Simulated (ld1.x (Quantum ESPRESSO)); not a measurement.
## Scattering properties, TM potential for francium (Fr)

francium (Fr), norm-conserving Troullier–Martins (Kleinman–Bylander form), made with ld1.x (Quantum ESPRESSO) 7.5 (LDA (PZ), scalar-relativistic). Core [Xe] 4f14 5d10, reference 6s2 6p6 6d0 7s1 7p0. Waves: 6s (bound): rc 2.80 bohr; 6d (bound, empty): rc 4.20 bohr; 5f channel at 0.3 Ry: rc 3.70 bohr; 6p (bound): rc 3.05 bohr. Local part: the p channel. Core correction: Bessel-smoothed model core inside 1.54 bohr.

Occupied shells without a wave of their own: 7s. They enter only through the test configuration that unscreens the potential, and ld1.x also counts them in the model core charge.

The phase is arctan(r·u′/u) with u = r·R(r), unwrapped; energies in Ry, scanned from -4 to 5 Ry. A pole is an energy at which the radial function vanishes at the test radius. The pseudo phase is shifted by a multiple of π to meet the all-electron one at the reference energy, and phase errors are pseudo minus all-electron; the curves can meet again beyond the range given. Levels narrower than the energy grid can be missing from the lists of poles. n/a: not evaluated, since a narrow level or a reset projector energy made the automatic matching unsafe.

Problem. For each channel, where are the poles, and over which energies does the pseudopotential scatter like the atom?

Solution.

```tsv
channel	radius (bohr)	reference energy (Ry)	poles, all-electron	poles, pseudo	unbroken range about the reference energy with phases within 0.05 rad	phase error 1 Ry above the reference energy (rad)
s	4.55	-2.11	0.65, 3.84	0.30, 2.45	n/a	n/a
p	4.55	-0.91	-0.86, 1.43, 4.88	-0.86, 1.27, 4.08	below 0.1	-0.053
d	4.55	-0.02	0.42, 2.78	0.42, 2.57	below 1.1	-0.021
f	4.55	0.30	0.68, 2.13, 4.93	0.69, 2.42	below 0.9	+0.556
```

The potential misses its own reference levels by up to 0.6 eV. ld1.x takes every shell without a wave as core, so the model core holds the 7s electrons as well and exchange and correlation see them twice. This cancels in the reference configuration, but the file is broken for other ones, and its errors say nothing about a proper core correction.

Phases in the s channel:

```csv
E (Ry),all-electron,pseudo
-4.00,1.455,1.455
-3.76,1.451,1.451
-3.52,1.446,1.446
-3.28,1.441,1.441
-3.04,1.435,1.435
-2.80,1.428,1.428
-2.56,1.419,1.419
-2.32,1.407,1.407
-2.08,-1.696,-1.696
-1.84,-1.747,-1.747
-1.60,-1.766,-1.767
-1.36,-1.790,-1.791
-1.12,-1.823,-1.826
-0.88,-1.875,-1.883
-0.64,-1.972,-1.998
-0.40,-2.217,-2.372
-0.16,-3.233,-3.952
0.08,-4.311,-4.554
0.32,-4.575,-4.720
0.56,-4.684,-4.822
0.80,-4.751,-4.936
1.04,-4.808,-5.180
1.28,-4.871,-6.357
1.52,-4.962,-7.456
1.76,-5.152,-7.676
2.00,-5.841,-7.766
2.24,-7.176,-7.819
2.48,-7.551,-7.859
2.72,-7.679,-7.894
2.96,-7.745,-7.931
3.20,-7.786,-7.978
3.44,-7.816,-8.053
3.68,-7.840,-8.224
3.92,-7.861,-9.008
4.16,-7.881,-10.466
4.40,-7.902,-10.756
4.64,-7.925,-10.854
4.88,-7.953,-10.904
```

The run behind this took 2.2 s (wall time) on one thread (processor not recorded).
